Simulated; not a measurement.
`O[Si]O[SiH3]` + `CBS` → `CBS[SiH3]` + `O[Si]O`  (ligand exchange at the Si–O bond)

Calculated with an electronic-structure code (gas phase, PBE0-D4/def2-TZVP geometries, no zero-point term in ΔE). CCSD(T)/CBS is the MP2 limit (def2-TZVPP, def2-QZVPP) plus CCSD(T) − MP2 in def2-TZVPP, frozen cores. This one scheme is used for every species. DFT in def2-TZVPP. B3LYP here is the variant with VWN-RPA as its local correlation; programs differ in this. Each species was taken in one conformer, which may not be the lowest.

CCSD(T)/CBS gives +10.9 kcal/mol.

(1) Another level gave +8.9 kcal/mol. Which?
A. r2SCAN0-D4/def2-TZVPP
B. BHLYP/def2-TZVPP
C. PBE0-D4/def2-TZVPP
D. B3LYP-D4/def2-TZVPP

Largest T1 diagnostic among the species: 0.015.

Results:

(1) C. PBE0-D4 8.9, B3LYP-D4 12.2, r2SCAN0-D4 10.6, BHLYP 14.0 kcal/mol.

From PBE to PBE0 (25 % exact exchange), in def2-TZVPP and without D4, ΔE moves by +0.8 kcal/mol. In def2-TZVPP, CCSD(T) changes the Hartree–Fock value by −4.2 kcal/mol (the triples alone add −0.8 kcal/mol) and MP2 changes it by −4.9 kcal/mol.

CCSD(T)/CBS has its own doubt, a few kJ/mol and more with outer-core shells, so smaller differences from it don't rank the levels.

Wall-clock times of runs on species here (5 to 11 atoms): PBE0-D4/def2-TZVPP single point (4 runs), 0.6 to 4.8 s each; PBE0-D4/def2-TZVP vibrational analysis (4 runs), 16 s to 3.4 min each. They ran on 2 threads of AMD EPYC 7R13 or Arm Neoverse V1 (where recorded). Some hosts were shared with other jobs. The program was a development build.
